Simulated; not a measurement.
Start from `CC(=N)[SeH]` and change one atom or group to get `CC(=N)CF`.

PBE0-D4/def2-TZVP geometries, multiplicity 1. Each molecule was computed in one conformer, which needn't be the lowest.

Scalar relativity is left out up to krypton.

```tsv
property	`CC(=N)[SeH]`
HOMO–LUMO gap (PBE/def2-TZVPP) / eV	4.65
size of the dipole moment (ωB97M-V/def2-TZVPP) / D	1.70
LUMO energy (PBE0/def2-TZVPP) / eV	-0.35
size of the dipole moment (B3LYP/def2-TZVPP) / D	1.68
HOMO energy (B3LYP/def2-TZVPP) / eV	-6.81
size of the dipole moment (PBE/def2-TZVPP) / D	1.58
```

Q: Give the same properties after the change, and the shifts. (Estimate.)

A: the program gave:
```json
{"property": "HOMO–LUMO gap (PBE/def2-TZVPP) / eV", "`CC(=N)CF`": "4.98", "shift": "0.33"}
{"property": "size of the dipole moment (ωB97M-V/def2-TZVPP) / D", "`CC(=N)CF`": "2.77", "shift": "1.07"}
{"property": "LUMO energy (PBE0/def2-TZVPP) / eV", "`CC(=N)CF`": "-0.05", "shift": "0.30"}
{"property": "size of the dipole moment (B3LYP/def2-TZVPP) / D", "`CC(=N)CF`": "2.77", "shift": "1.09"}
{"property": "HOMO energy (B3LYP/def2-TZVPP) / eV", "`CC(=N)CF`": "-7.46", "shift": "-0.65"}
{"property": "size of the dipole moment (PBE/def2-TZVPP) / D", "`CC(=N)CF`": "2.65", "shift": "1.07"}
```

With PBE0 the HOMO falls by 0.65 eV and the LUMO rises by 0.30 eV, so the gap widens by about 0.95 eV. PBE moves the HOMO by -0.24 eV and ωB97M-V by -0.92 eV. The zero-point energy changes by 60.8 kJ/mol with +6 modes. Dipoles are sizes alone; their direction can turn.

B3LYP here is the variant with VWN-RPA as its local correlation; programs differ in this.

Spin–orbit coupling is left out; it splits and shifts lone-pair levels of the heavy atoms by tenths of an eV.

Positive LUMOs are unbound, so they and the gaps depend on the basis.

Wall-clock times of runs on species here (9 to 11 atoms): PBE0-D4/def2-TZVPP single point (2 runs), 1.9 to 2.2 s each; wB97M-V/def2-TZVPP single point (2 runs), 8 s each; B97M-V/def2-TZVPP single point (2 runs), 7 to 12 s each; PBE0-D4/def2-TZVP relaxation (2 runs), 15 to 16 s each; PBE0-D4/def2-TZVP vibrational analysis (2 runs), 84 s to 3.1 min each. They ran on 4 threads of Arm Neoverse V2 (where recorded). Some hosts were shared, and the program was a development build.
